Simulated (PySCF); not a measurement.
**What settings do to a single point of La(NC)3**

The sound run of La(NC)3 (singlet) uses PySCF 2.14.0, RKS BP86, La lcecp-1-SVP with ECP46, N def2-SVP, C def2-SVP; non-relativistic Hamiltonian with scalar-relativistic core potentials where named; density fitting; no spin-orbit coupling, grid (50, 194), threshold 1e-8 Eh and 55 cycles, at the relaxed geometry:

```xyz
7

La    0.0000    0.0000    0.0000
N     2.3415    0.0000    0.0000
C     3.5422    0.0000    0.0000
N    -1.1707    2.0278    0.0000
C    -1.7711    3.0676    0.0000
N    -1.1708   -2.0278    0.0000
C    -1.7711   -3.0676    0.0000
```

There La1 has a Mulliken charge of 1.32 e and the dipole about the centre of mass is 0.00 D. Each run below changes one thing and starts from free metal ions and neutral atoms unless it says otherwise; with 55 cycles, smearing, a level shift and second-order steps follow where DIIS fails, and their cycles count. Energy shifts count from the sound run. On f atoms grids over 110 angular points are at least (60, 302).

```json
{"change": "C5 put 1.1 Å from La1, limit 59 cycles", "outcome": "converged", "cycles": "15", "energy shift (eV)": "57.78", "largest force component (eV/Å)": "190.79", "charge on La1 (e)": "0.98", "dipole about the centre of mass (D)": "1.69"}
{"change": "threshold 1e-06", "outcome": "converged", "cycles": "7", "energy shift (eV)": "0.0000", "largest force component (eV/Å)": "0.00", "charge on La1 (e)": "1.32", "dipole about the centre of mass (D)": "0.00"}
```

(1) One further run converged with energy shift (eV) -0.0404, largest force component (eV/Å) 0.11, charge on La1 (e) 1.32, dipole about the centre of mass (D) 0.00. Which change was it?
A. start from the bare core Hamiltonian, limit 94 cycles
B. all coordinates × 0.94
C. grid (30, 86)

(2) And the other changes listed?

Unsound on purpose, so not properties of the compound: C5 put 1.1 Å from La1, limit 59 cycles.

Forces carry noise of the integration grid, about 0.01 to 0.03 eV/Å.

A frequency check found unstable modes (1, the lowest at -38 cm⁻¹), so the relaxed geometry is a saddle point, or these are noise.

## Answers

(1) C.

(2) 
| change | outcome | cycles | energy shift (eV) | largest force component (eV/Å) | charge on La1 (e) | dipole about the centre of mass (D) |
| --- | --- | --- | --- | --- | --- | --- |
| all coordinates × 0.94 | converged | 8 | 1.37 | 8.96 | 1.20 | 0.00 |
| start from the bare core Hamiltonian, limit 94 cycles | converged | 19 | 0.0000 | 0.00 | 1.32 | 0.00 |

Cost: 7 timed runs behind this (inputs of 7 atoms) took 4.9 to 26 s of wall time each (median 8.4 s), on 2 threads of Arm Neoverse V1. The hosts were shared with other jobs.
